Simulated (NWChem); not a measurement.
# GaNH$_{4}$F$_{2}$; SMILES of its parts N.[F][GaH][F]

```xyz
8

Ga    -0.2483    -0.0006     0.3541
H     -0.4164    -0.0011     1.9093
F     -0.6088     1.4676    -0.5836
F     -0.6028    -1.4701    -0.5838
N      1.8068     0.0041    -0.1960
H      2.5024     0.0050     0.5483
H      1.9315     0.8340    -0.7766
H      1.9349    -0.8245    -0.7778
```
Atoms are numbered in this order, from 1.

Results from NWChem. All runs use the structure optimised with B3LYP/6-31G* (spherical d). B3LYP is NWChem's, with the RPA form of VWN correlation.

For level B3LYP/def2-SVP:

- highest occupied level (eV) = -8.46
- orbital gap (eV) = 8.34
- dipole (D) = 5.89

Problem. What are these values for level OLYP/def2-SVP?

Solution. The highest occupied level (eV) comes out as -6.96, the orbital gap (eV) is 6.24 and the dipole (D) is 5.76.
